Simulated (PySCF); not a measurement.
# Removing the step error of a finite difference

System: C₄H₁₁AlO (SMILES CC[O][AlH][CH2]C), singlet, geometry from GFN2-xTB (such geometries of metal compounds can be far from the true shape). Level: PySCF with CAMB3LYP/6-31G, polarisability. Sums are taken with unrounded values, so a last digit can differ.

Second differences of the energy in a field along z gave a polarisability along z of 76.344 bohr³ at step 0.005 and 78.765 bohr³ at step 0.05 (atomic units).

Question: Extrapolate to zero step.

Answer: The leading error of a symmetric difference goes as h², so A(h) = A0 + c h². Then c = (78.765 - (76.344))/(0.05² - 0.005²) = 978 (atomic units) and A0 = 76.344 - c × 0.005² = 76.319 bohr³. The analytic value from the same program and level is 76.323 bohr³: the smaller step missed it by 0.020, the extrapolation by -0.004.
